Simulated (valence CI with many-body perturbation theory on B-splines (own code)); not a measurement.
# E1 line list for Db

Calculated by relativistic CI+MBPT: five valence electrons over a frozen Dirac-Fock core [Rn] 5f14, a basis of 7 s, 7 p, 8 d, 6 f, 4 g, 1 h functions for each j, with the one-electron correlation potential Σ1 (screened to all orders), the two-electron term Σ2, the three-electron term Σ3, Breit, model QED; selected single and double excitations, second order for the rest, scaled by the run's own slope (own B-spline code, finite nucleus).

For open d shells near neutrality this method errs by about 400 cm⁻¹ on average, and by 1,000 to 3,000 in the worst levels. Among the levels kept, up to 1300 cm⁻¹ of a level comes from second order outside the variational space, and about a tenth of that is noise between levels of different J, which matters for small intervals.

Lines 51 to 100 of 189 in falling wavelength, among levels below 3.754 eV, chosen from the strongest by gf and those to the six lowest levels. Wavelengths and rates use the calculated energies, so an error of 400 cm⁻¹ moves a line at 11070 Å by 4.4 % and its rate by three times that or more. Electric multipoles are in the length gauge, E1 and E2 with the static RPA response of the core. Weak lines are less certain than strong ones. Lines between different terms over intervals too small for the method are left out, as are lines whose strength nearly cancels. The highest levels of a list are the least certain.

Names give the largest LS component (configuration and term), which can be under half, so a name can repeat, a term be missing and a line seem to break the LS rules; names also repeat where a configuration has a term twice. Letters in brackets count levels of one name in rising energy.

```csv
λ vac (Å),Upper,Lower,A (s⁻¹),S (a.u.) with core polarisation,S without
11070,6d2 7s2 7p 4S°_3/2,6d3 7s2 2F_5/2,5.58e+04,1.49e-01,1.57e-01
10990,6d2 7s2 7p 4S°_3/2,6d4 7s 6D_3/2,3.34e+04,8.74e-02,8.58e-02
10610,6d3 7s 7p 6F°_1/2 [b],6d4 7s 6D_3/2,3.30e+05,3.89e-01,4.42e-01
10600,6d3 7s 7p 6G°_5/2 [b],6d3 7s2 2D_3/2 [a],2.20e+04,7.78e-02,8.15e-02
10600,6d3 7s 7p 6G°_5/2 [a],6d3 7s2 2G_7/2,3.98e+04,1.40e-01,1.55e-01
10410,6d3 7s2 2P_3/2,6d2 7s2 7p 4D°_1/2 [a],3.11e+04,6.92e-02,7.96e-02
10280,6d3 7s 7p 6G°_5/2 [a],6d3 7s2 4P_5/2,1.02e+05,3.28e-01,3.74e-01
10150,6d3 7s2 2D_3/2 [b],6d2 7s2 7p 4F°_5/2,1.49e+04,3.08e-02,3.59e-02
10080,6d2 7s2 7p 4D°_3/2 [b],6d4 7s 6D_1/2,4.07e+04,8.25e-02,9.26e-02
10030,6d2 7s2 7p 4D°_7/2 [b],6d3 7s2 2D_5/2,8.15e+04,3.24e-01,4.03e-01
9881,6d2 7s2 7p 4D°_7/2 [a],6d3 7s2 2H_9/2,1.49e+05,5.69e-01,5.51e-01
9767,6d3 7s2 2D_5/2,6d2 7s2 7p 4G°_5/2,1.37e+03,3.77e-03,3.56e-03
9330,6d3 7s 7p 6G°_5/2 [b],6d3 7s2 2G_7/2,1.40e+05,3.36e-01,3.45e-01
9285,6d2 7s2 7p 4P°_3/2,6d3 7s2 2P_1/2,3.54e+05,5.60e-01,7.16e-01
9267,6d2 7s2 7p 4S°_3/2,6d4 7s 6D_1/2,5.84e+05,9.18e-01,1.12e+00
9079,6d3 7s 7p 6G°_5/2 [b],6d3 7s2 4P_5/2,2.00e+04,4.43e-02,4.89e-02
9060,6d2 7s2 7p 4F°_5/2,6d3 7s2 4F_7/2,2.71e+04,5.97e-02,4.29e-02
9000,6d3 7s 7p 6F°_1/2 [b],6d4 7s 6D_1/2,4.59e+05,3.30e-01,3.58e-01
8999,6d3 7s2 2P_3/2,6d2 7s2 7p 4F°_3/2 [a],2.99e+04,4.29e-02,6.49e-02
8884,6d2 7s2 7p 4F°_5/2,6d3 7s2 4P_3/2,6.13e+04,1.27e-01,1.74e-01
8842,6d2 7s2 7p 2D°_5/2,6d3 7s2 4F_5/2,1.55e+05,3.17e-01,4.20e-01
8756,6d2 7s2 7p 4F°_7/2 [b],6d3 7s2 2D_5/2,2.66e+04,7.05e-02,1.03e-01
8691,6d2 7s2 7p 4G°_7/2,6d3 7s2 4F_5/2,2.40e+05,6.23e-01,7.86e-01
8675,6d3 7s 7p 6G°_3/2 [a],6d3 7s2 4P_1/2,2.12e+05,2.73e-01,3.12e-01
8608,6d2 7s2 7p 4D°_3/2 [a],6d3 7s2 4F_5/2,2.22e+04,2.80e-02,4.93e-02
8597,6d2 7s2 7p 4D°_7/2 [a],6d3 7s2 2G_7/2,2.70e+05,6.78e-01,8.01e-01
8553,6d3 7s 7p 6F°_1/2 [a],6d3 7s2 2P_1/2,8.08e+05,4.99e-01,5.71e-01
8544,6d2 7s2 7p 4P°_3/2,6d3 7s2 2D_3/2 [a],1.74e+04,2.14e-02,4.38e-02
8458,6d2 7s2 7p 4G°_9/2 [a],6d3 7s2 4F_9/2,4.86e+05,1.45e+00,1.88e+00
8429,6d2 7s2 7p 4S°_3/2,6d3 7s2 2D_5/2,4.57e+05,5.40e-01,6.18e-01
8390,6d2 7s2 7p 4G°_9/2 [b],6d3 7s2 2H_9/2,1.30e+04,3.79e-02,2.43e-02
8384,6d2 7s2 7p 4D°_7/2 [a],6d3 7s2 4P_5/2,8.72e+05,2.03e+00,2.42e+00
8253,6d3 7s 7p 6G°_3/2 [a],6d3 7s2 4P_3/2,4.87e+05,5.40e-01,5.95e-01
8083,6d3 7s2 2D_3/2 [b],6d2 7s2 7p 4D°_1/2 [b],1.50e+04,1.56e-02,1.89e-02
8079,6d2 7s2 7p 2F°_5/2 [a],6d3 7s2 2D_3/2 [a],3.18e+05,4.97e-01,5.89e-01
8070,6d3 7s2 2D_3/2 [b],6d2 7s2 7p 4D°_3/2 [a],2.21e+04,2.29e-02,2.71e-02
7985,6d2 7s2 7p 4F°_3/2 [a],6d3 7s2 4F_3/2,2.16e+06,2.17e+00,2.62e+00
7973,6d2 7s2 7p 4D°_7/2 [b],6d3 7s2 2H_9/2,1.13e+05,2.26e-01,2.79e-01
7920,6d3 7s 7p 6F°_1/2 [a],6d3 7s2 2D_3/2 [a],2.31e+05,1.13e-01,1.26e-01
7874,6d3 7s2 2D_3/2 [b],6d2 7s2 7p 2D°_5/2,3.98e+04,3.84e-02,4.62e-02
7834,6d3 7s 7p 6G°_7/2,6d3 7s2 2G_7/2,9.17e+04,1.74e-01,2.18e-01
7784,6d2 7s2 7p 4D°_3/2 [b],6d3 7s2 2P_1/2,1.87e+05,1.74e-01,1.89e-01
7692,6d4 7s 6D_3/2,6d2 7s2 7p 4G°_5/2,7.94e+02,7.13e-04,1.00e-03
7656,6d3 7s 7p 6G°_7/2,6d3 7s2 4P_5/2,1.13e+05,1.99e-01,2.30e-01
7653,6d3 7s2 2F_5/2,6d2 7s2 7p 4G°_5/2,3.34e+03,4.43e-03,3.09e-03
7617,6d2 7s2 7p 4F°_7/2 [a],6d3 7s2 4F_9/2,2.82e+05,4.92e-01,4.29e-01
7446,6d2 7s2 7p 4G°_9/2 [b],6d3 7s2 2G_7/2,2.65e+05,5.40e-01,6.49e-01
7397,6d2 7s2 7p 4G°_9/2 [a],6d3 7s2 4F_7/2,2.60e+05,5.20e-01,6.59e-01
7317,6d2 7s2 7p 2F°_5/2 [a],6d3 7s2 2G_7/2,1.08e+04,1.26e-02,2.34e-02
7288,6d2 7s2 7p 4S°_3/2,6d3 7s2 2P_1/2,4.35e+05,3.32e-01,3.71e-01
```

The run behind this took 18 min (wall time) on one thread of Intel Xeon at 2.3 GHz. The host was shared with other jobs.
